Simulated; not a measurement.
`[CH3][Ge]([CH3])([CH3])[Br]` + H₂ → `[CH3][GeH]([CH3])[CH3]` + HBr at 500 K and 1 bar (hydrogenolysis of a Ge–Br bond).

Program: an electronic-structure code. Geometries: PBE0-D4/def2-TZVP. ΔE: electronic, gas phase. CBS: MP2 limit from def2 TZ/QZ plus the TZ coupled-cluster correction, frozen cores. This one scheme is used for every species. For Br, Ge outer-core shells are correlated without core-valence functions, which leaves a few kJ/mol of doubt a bond. Scalar relativity is left out up to krypton.

```json
{"species": "`[CH3][Ge]([CH3])([CH3])[Br]`", "CCSD(T)/CBS energy (Eh)": "-4769.09095", "H − E (kJ/mol)": "351.2", "S (J/(mol·K))": "476.3"}
{"species": "H₂", "CCSD(T)/CBS energy (Eh)": "-1.17544", "H − E (kJ/mol)": "41.0", "S (J/(mol·K))": "145.5"}
{"species": "`[CH3][GeH]([CH3])[CH3]`", "CCSD(T)/CBS energy (Eh)": "-2196.31324", "H − E (kJ/mol)": "361.7", "S (J/(mol·K))": "425.4"}
{"species": "HBr", "CCSD(T)/CBS energy (Eh)": "-2573.91920", "H − E (kJ/mol)": "30.5", "S (J/(mol·K))": "213.7"}
```

H − E and S are ideal-gas, rigid-rotor, harmonic terms from PBE0-D4/def2-TZVP. For small species the MP2-based limit differs from directly extrapolated CCSD(T) by up to some mEh (0.8 for H₂); such offsets cancel only in part. 1 Eh = 2625.50 kJ/mol, R = 8.31446 J/(mol·K).

**Question.** By hand: ΔE, ΔH, ΔS and ΔG.

**Answer.** ΔE = (-2196.31324) + (-2573.91920) − (-4769.09095) − (-1.17544) = 0.03395 Eh = 89.1 kJ/mol. Δ(H − E) = 361.7 + 30.5 − 351.2 − 41.0 = 0.0, so ΔH = 89.1 kJ/mol. ΔS = 425.4 + 213.7 − 476.3 − 145.5 = 17.3 J/(mol·K). ΔG = 89.1 − 500 × (17.3)/1000 = 80.4 kJ/mol.

**Question.** By hand: the equilibrium constant, and the temperature at which ΔG would vanish if ΔH and ΔS stayed fixed.

**Answer.** log₁₀ K = −ΔG/(RT ln 10) = -8.4. ΔG = 0 at ΔH/ΔS = 5150 K, far beyond where these terms or the molecules hold.

ΔH outweighs TΔS. A doubt of 5 kJ/mol in ΔE shifts log₁₀ K by 0.5 here. These are equilibria of isolated gas molecules and say nothing of rates. Largest T1 diagnostic: 0.009 (customary marks: 0.02 for closed shells, 0.045 for open ones).

Wall times of runs on species here (2 to 14 atoms): PBE0-D4/def2-TZVP relaxation (4 runs), 0.15 to 23 s each on 2 to 4 threads, plus one NVIDIA H100 GPU for one of the runs; PBE0-D4/def2-TZVP vibrational analysis (4 runs), 0.15 s to 2.5 min each on 2 to 4 threads, plus one NVIDIA H100 GPU for one of the runs. They ran on AMD EPYC 7R13 or Intel Xeon Platinum 8488C (where recorded). Some hosts and some GPUs were shared, and the program was a development build.
